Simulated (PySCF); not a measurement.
C2H7BFN. Atoms are numbered in the order given.

```xyz
12

B      0.7410    -0.8337     0.0000
H      1.9469    -0.8681     0.0000
F      0.0592    -1.9903     0.0000
N      0.0517     0.3825     0.0000
C     -1.3972     0.4694     0.0000
C      0.7379     1.6585     0.0000
H     -1.7627     1.0115    -0.8914
H     -1.7627     1.0115     0.8914
H     -1.8343    -0.5370     0.0000
H      0.4717     2.2570     0.8909
H      0.4717     2.2570    -0.8909
H      1.8252     1.5037     0.0000
```

Geometry: B3LYP-D3(BJ)/def2-SVP. This is a generated structure with no PubChem entry under its InChIKey; it may be hypothetical. Other conformers were not sampled.

These are PySCF with r2SCAN/def2-TZVP values and carry that method's errors.

ESP charges are fitted to the potential on shells at 1.4 to 2.0 van der Waals radii. Atomic charges (e):

```csv
atom,IAO,meta-Löwdin,ESP fit,Mulliken
B1,0.36,0.28,[?],0.22
H2,-0.03,-0.02,-0.08,-0.04
F3,-0.34,-0.32,-0.24,-0.30
N4,-0.25,-0.17,[?],-0.07
C5,-0.31,-0.24,[?],-0.26
C6,-0.30,-0.23,[?],-0.24
H7,0.14,0.11,0.14,0.11
H8,0.14,0.11,0.14,0.11
H9,0.16,0.13,0.16,0.14
H10,0.14,0.11,0.16,0.11
H11,0.14,0.11,0.16,0.11
H12,0.16,0.13,0.17,0.12
```

Q: Fill in the missing entries. (An estimate is asked for; the answer gives what the named calculation found.)

A: 
- B1, ESP fit: 0.21
- N4, ESP fit: 0.17
- C5, ESP fit: -0.46
- C6, ESP fit: -0.55

Computed Mayer and Wiberg (Löwdin basis) orders of the bonds:
```json
[
 {"bond": "B1–H2", "Mayer": "0.98", "Wiberg": "0.90"},
 {"bond": "B1–F3", "Mayer": "1.09", "Wiberg": "2.03"},
 {"bond": "B1–N4", "Mayer": "1.41", "Wiberg": "1.67"},
 {"bond": "N4–C5", "Mayer": "0.91", "Wiberg": "1.24"},
 {"bond": "N4–C6", "Mayer": "0.93", "Wiberg": "1.25"},
 {"bond": "C5–H7", "Mayer": "0.97", "Wiberg": "0.92"},
 {"bond": "C5–H8", "Mayer": "0.97", "Wiberg": "0.92"},
 {"bond": "C5–H9", "Mayer": "0.97", "Wiberg": "0.90"},
 {"bond": "C6–H10", "Mayer": "0.97", "Wiberg": "0.92"},
 {"bond": "C6–H11", "Mayer": "0.97", "Wiberg": "0.92"},
 {"bond": "C6–H12", "Mayer": "0.97", "Wiberg": "0.90"}
]
```
